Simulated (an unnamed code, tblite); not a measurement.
SiC nanocrystals, H-capped: gap (eV) at several levels, gas phase, relaxed structures; the unnamed code, xTB through tblite. A dash marks a value that wasn't run or was left out as unsound. The structures are stationary points that may keep the symmetry of their start.

| species | state | geometry | GFN1-xTB | PBE-D4/def2-SVP | PBE-D4/def2-TZVP | r2SCAN-D4/def2-TZVP | PBE0-D4/def2-SVP | PBE0-D4/def2-TZVP |
| --- | --- | --- | --- | --- | --- | --- | --- | --- |
| C4H14Si4, cut from wurtzite | singlet | PBE-D4/def2-SVP | 5.91 | 6.49 | 6.16 | 6.77 | 8.54 | 8.15 |
| C6H16Si4, cut from zinc blende | singlet | PBE-D4/def2-SVP | 6.27 | 6.31 | 6.05 | 6.75 | 8.35 | 8.05 |
| C4H16Si6, cut from zinc blende | singlet | PBE-D4/def2-SVP | 5.59 | 6.19 | 5.95 | 6.53 | 8.21 | 7.95 |
| C6H22Si6, cut from zinc blende, rod | singlet | PBE-D4/def2-SVP | 5.61 | 6.30 | 6.09 | 6.68 | 8.31 | 8.09 |
| C8H24Si9, cut from zinc blende | singlet | PBE-D4/def2-SVP | 4.87 | 5.39 | 5.16 | 5.68 | 7.33 | 7.08 |
| C9H24Si9, cut from wurtzite | singlet | PBE-D4/def2-SVP | 5.37 | 5.58 | 5.32 | 5.88 | 7.53 | 7.23 |
| C10H28Si11, cut from wurtzite | singlet | PBE-D4/def2-SVP | 5.00 | 5.52 | 5.28 | 5.79 | 7.46 | 7.19 |
| C9H28Si13, cut from zinc blende | singlet | PBE-D4/def2-SVP | 4.44 | 4.96 | 4.76 | 5.26 | 6.87 | 6.66 |
| C16H36Si16, cut from zinc blende | singlet | PBE-D4/def2-SVP | 4.50 | 4.81 | 4.62 | – | 6.70 | 6.50 |

Over the 8 species that have every level, the mean is 5.38 at GFN1-xTB, 5.84 at PBE-D4/def2-SVP, 5.60 at PBE-D4/def2-TZVP, 6.17 at r2SCAN-D4/def2-TZVP, 7.82 at PBE0-D4/def2-SVP, 7.55 at PBE0-D4/def2-TZVP. Orbital gaps grow with the share of exact exchange and aren't one observable across functionals.

Timing: 135 timed runs behind this (inputs of 22 to 68 atoms), on 1 to 4 threads of various AMD EPYC and Arm Neoverse processors, plus one NVIDIA H100 GPU for 77 of the runs. For example: PBE0-D4/def2-TZVP single point in the unnamed code (29 runs), 6 s to 2.3 min each on 2 to 4 threads, plus one NVIDIA H100 GPU for 25 of the runs. Each time covers all that its run computed. The hosts and some GPUs were shared with other jobs. The unnamed code was a development build.
